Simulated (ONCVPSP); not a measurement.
## Plane-wave convergence, ONCV potential for calcium

calcium, optimised norm-conserving Vanderbilt (ONCV), made with ONCVPSP 4.0.1 (PBE, scalar-relativistic). Core [Ne], reference 3s2 3p6 4s1.5 (charge +0.5). Waves: 3s+4s: rc 1.95 bohr, ncon 4, nbas 8, qcut 5.8 1/bohr, 2 projectors; 3p: rc 2.00 bohr, ncon 4, nbas 7, qcut 6.6 1/bohr, 1 projector; d scattering state at 0.44 Ha: rc 1.90 bohr, ncon 4, nbas 7, qcut 5.2 1/bohr, 2 projectors, debl 1.2 Ha. Local part: polynomial inside 1.25 bohr (lpopt 5, dvloc0 0 Ha). Core correction: Teter function, fcfact 3.5, rcfact 1.25.

In the d channel the program set the typed energies aside and used -0.183, 1.017 Ha.

For each optimised wave give the share of its norm inside rc, the residual kinetic energy above qcut (Ha) and the cutoffs (Ha) for errors of 10, 1, 0.1 and 0.01 mHa per electron.

```
         wave  norm inside rc  residual KE  10 mHa  1 mHa  0.1 mHa  0.01 mHa
           3s           0.950      5.0e-06     4.0   10.3     13.5      16.4
           4s           0.056      6.5e-06     3.1    8.2     13.1      16.5
           3p           0.911      7.0e-07    10.7   14.2     17.0      19.3
d projector 1           0.526      1.1e-02    14.0   41.5     49.8      68.7
d projector 2           0.106      2.2e-02    15.1   29.2     53.1      61.4
```

The occupied waves need 14 Ha and 17 Ha for 1 and 0.1 mHa. The cutoffs count occupied waves only; projector 1 of the d channel, the hardest unoccupied one, needs 42 Ha at the loose tolerance.

Time and hardware: the ONCVPSP run behind this took 3.6 s of wall time on one thread (processor not recorded).
